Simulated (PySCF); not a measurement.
C₆H₆Br (charge -1).
Numbering: `[CH3:1][c:2]1[cH-:3][cH:4][cH:5][c:6]1[Br:7]` (hydrogens: H8, H9, H10 on C1; H11 on C3; H12 on C4; H13 on C5)

The closed-shell ground state was solved at several levels (PySCF, density fitting, gas phase). Isolated species at its GFN2-xTB geometry, gas phase. GFN2-xTB frequencies show an imaginary mode (25i cm⁻¹), so this geometry is no minimum at that level. The calculation is non-relativistic and has no spin–orbit coupling, an omission that weighs most on bromine. No diffuse functions stand in pcJ-1 (pcSseg-1 on Br) and pcSseg-1, which bears on an anion's orbital energies.

| level | basis functions | HOMO (eV) | LUMO (eV) | gap (eV) |
| --- | --- | --- | --- | --- |
| PBE0/pcSseg-1 | 173 | -0.32 | 5.30 | 5.62 |
| B3LYP/pcJ-1 (pcSseg-1 on Br) | 263 | -0.07 | 5.12 | 5.19 |

Q: Estimate the row for wB97X-D/def2-SVPD, a basis of 209 functions; the other rows only guide the guess.

A: HOMO -2.28 eV, LUMO 5.04 eV, gap 7.32 eV.

Q: Over all these levels, which gives the widest orbital gap and which the narrowest?

A: wB97X-D/def2-SVPD (range-separated hybrid) has the widest, 7.32 eV, and B3LYP/pcJ-1 (pcSseg-1 on Br) (global hybrid, 20 % exact exchange) the narrowest, 5.19 eV. Functional and basis both differ between the two, so the spread mixes both effects.

Run times: 3 timed runs behind this (inputs of 13 atoms) took 36 to 94 s of wall time each, on one thread (processor not recorded). Among them: PBE0/pcSseg-1 NMR shielding, 36 s; TDDFT wB97X-D/def2-SVPD, 66 s. This isn't a like-for-like benchmark.
